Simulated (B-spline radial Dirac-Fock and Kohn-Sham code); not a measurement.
## Photoelectron lines of Te²⁻ at 6000 eV

System: the Te²⁻ ion, configuration [Kr] 4d10 5s2 5p6, inside a Watson sphere of charge +2 and radius 2.21 Å (a model of the Madelung potential; inside it an electron's potential energy is lowered by 13.0 eV).

Method: a relativistic central-field model (Hartree-Slater potential of the initial state, Latter tail, multipole expansion of the photon field, Dirac-Fock thresholds). Computed with a B-spline atomic structure program. The asymmetry parameter β is from the dipole term alone. Kinetic energies are from the vacuum level.

The last column is dσ/dΩ = σ/(4π) · [1 + β P₂(cos θ)] at θ = 90° from the polarisation vector of linearly polarised light.

```tsv
subshell	electrons	binding (eV)	kinetic (eV)	σ (kb)	β	dσ/dΩ (kb/sr)
L1 (2s)	2	4950.7	1049.3	19.0	1.99	≈ 0
L2 (2p1/2)	2	4618.2	1381.8	28.0	1.41	0.660
L3 (2p3/2)	4	4347.3	1652.7	49.5	1.48	1.03
M1 (3s)	2	1014.9	4985.1	4.26	1.99	≈ 0
M2 (3p1/2)	2	878.1	5121.9	4.01	1.48	0.0824
M3 (3p3/2)	4	826.5	5173.5	7.15	1.54	0.130
M4 (3d3/2)	4	587.6	5412.4	2.00	0.99	0.0805
M5 (3d5/2)	6	577.3	5422.7	2.78	0.93	0.118
N1 (4s)	2	183.1	5816.9	0.923	1.99	≈ 0
N2 (4p1/2)	2	134.4	5865.6	0.753	1.47	0.0158
N3 (4p3/2)	4	124.6	5875.4	1.33	1.53	0.0247
N4 (4d3/2)	4	45.32	5954.7	0.298	0.96	0.0124
N5 (4d5/2)	6	43.87	5956.1	0.412	0.91	0.0180
O1 (5s)	2	17.78	5982.2	0.111	1.99	≈ 0
O2 (5p1/2)	2	7.52	5992.5	0.0550	1.47	0.00115
O3 (5p3/2)	4	6.86	5993.1	0.0902	1.53	0.00168
```

Branching ratios of the spin-orbit partners (statistical value in brackets): 2p 1.77 (2.00), 3p 1.78 (2.00), 3d 1.39 (1.50), 4p 1.77 (2.00), 4d 1.38 (1.50), 5p 1.64 (2.00).
